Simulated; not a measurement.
Reaction (substitution at a C–B bond): `C[SiH2]C(F)BF` + H₂S → `C[SiH2]C(F)S` + `BF`

Isolated molecules relaxed with PBE0-D4/def2-TZVP; ΔE leaves out vibrations. CCSD(T)/CBS is the MP2 limit (def2-TZVPP, def2-QZVPP) plus CCSD(T) − MP2 in def2-TZVPP, frozen cores. This one scheme is used for every species. Functionals use def2-TZVPP. B3LYP here is the variant with VWN-RPA as its local correlation; programs differ in this. Each species was taken in one conformer, which may not be the lowest.

```csv
level,ΔE (kJ/mol),difference from CCSD(T)/CBS
PBE-D4,48.6,0.1
r2SCAN-D4,52.7,4.2
PBE0-D4,51.6,3.1
B3LYP-D4,49.6,1.1
ωB97X-V,50.5,2.0
ωB97M-V,52.3,3.8
B2PLYP,50.1,1.6
PBE,50.6,2.1
r2SCAN,53.0,4.5
PBE0,53.3,4.8
B3LYP,53.1,4.6
HF/def2-TZVPP,55.4,6.9
MP2/def2-TZVPP,45.8,-2.7
SCS-MP2/def2-TZVPP,45.8,-2.7
CCSD/def2-TZVPP,53.6,5.1
CCSD(T)/def2-TZVPP,50.7,2.2
HF/def2-QZVPP,54.9,6.4
MP2/def2-QZVPP,44.4,-4.1
SCS-MP2/def2-QZVPP,44.6,-3.9
HF/CBS(def2),54.8,6.3
MP2/CBS(def2),43.6,-4.9
CCSD/CBS(def2),51.3,2.8
CCSD(T)/CBS,48.5,0
```

Largest T1 diagnostic among the species: 0.013.

The D4 term adds −3.5 kJ/mol with B3LYP and −1.7 kJ/mol with PBE0; it sums over pairs of atoms, weighted by their polarisabilities, and B3LYP, whose exchange is more repulsive, gets the larger term. In def2-TZVPP, CCSD(T) changes the Hartree–Fock value by −4.6 kJ/mol (the triples alone add −2.8 kJ/mol) and MP2 changes it by −9.5 kJ/mol.

CCSD(T)/CBS has its own doubt, a few kJ/mol and more with outer-core shells, so smaller differences from it don't rank the levels.

Wall times of runs on species here (3 to 13 atoms): PBE-D4/def2-TZVPP single point (4 runs), 0.2 to 4.8 s each on 2 to 4 threads, plus one NVIDIA H100 GPU for one of the runs; MP2/def2-QZVPP single point (2 runs), 14 to 17 s each on 2 to 4 threads, plus one NVIDIA H100 GPU for one of the runs. They ran on AMD EPYC 7R13 or Intel Xeon Platinum 8559C (where recorded). Some hosts and some GPUs were shared with other jobs. The program was a development build.
